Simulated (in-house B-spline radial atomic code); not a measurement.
Orbital energies and mean radii along the 42-electron series, configuration [Kr] 4d6. The effective charge is n√(-2ε), a non-relativistic measure. Computed with a radial B-spline atomic code at the basis-set limit: non-relativistic Hartree-Fock, average of the configuration, point nuclei.

For ions that NIST doesn't list, the configuration is carried over from the isoelectronic series.

This level leaves out relativity, spin-orbit splitting included, which matters for heavy ions.

```csv
ion,Z,energy of 4s (Eh),mean radius of 4s (bohr),energy of 2s (Eh),mean radius of 2s (bohr),energy of 4p (Eh),mean radius of 4p (bohr),energy of 3p (Eh),mean radius of 3p (bohr),effective charge of 4s
Lr61+,103,-166.35,0.28811,-967.19,0.061067,-160.41,0.28342,-332.11,0.14017,72.959
Rf62+,104,-170.99,0.28467,-989.16,0.060454,-164.97,0.27994,-340.79,0.13862,73.971
Db63+,105,-175.7,0.2813,-1011.38,0.059854,-169.6,0.27654,-349.57,0.1371,74.983
Sg64+,106,-180.47,0.27802,-1033.84,0.059265,-174.29,0.27323,-358.47,0.13562,75.995
Bh65+,107,-185.31,0.27481,-1056.56,0.058687,-179.05,0.26999,-367.49,0.13416,77.006
Hs66+,108,-190.21,0.27167,-1079.53,0.058121,-183.86,0.26684,-376.61,0.13274,78.017
Mt67+,109,-195.17,0.26861,-1102.74,0.057565,-188.74,0.26375,-385.84,0.13135,79.027
Ds68+,110,-200.19,0.26561,-1126.21,0.05702,-193.68,0.26074,-395.19,0.12999,80.038
Rg69+,111,-205.28,0.26268,-1149.93,0.056485,-198.69,0.25779,-404.64,0.12865,81.048
Cn70+,112,-210.42,0.25982,-1173.9,0.05596,-203.75,0.25491,-414.21,0.12735,82.058
Fl72+,114,-220.91,0.25428,-1222.58,0.054939,-214.07,0.24935,-433.68,0.12481,84.078
Mc73+,115,-226.24,0.25159,-1247.3,0.054442,-219.33,0.24665,-443.58,0.12358,85.087
Lv74+,116,-231.64,0.24897,-1272.27,0.053954,-224.64,0.24402,-453.59,0.12237,86.096
Ts75+,117,-237.1,0.24639,-1297.49,0.053475,-230.02,0.24144,-463.72,0.12118,87.105
Og76+,118,-242.63,0.24387,-1322.96,0.053004,-235.46,0.23892,-473.95,0.12002,88.114
```

How does the screening of 4s change?

Z less the effective charge goes from 30.04 at Z = 103 to 29.89 at Z = 118.

Run times: 15 timed runs behind this needed 0.04 to 0.07 s of wall time each (median 0.07 s), on one thread (processor not recorded).
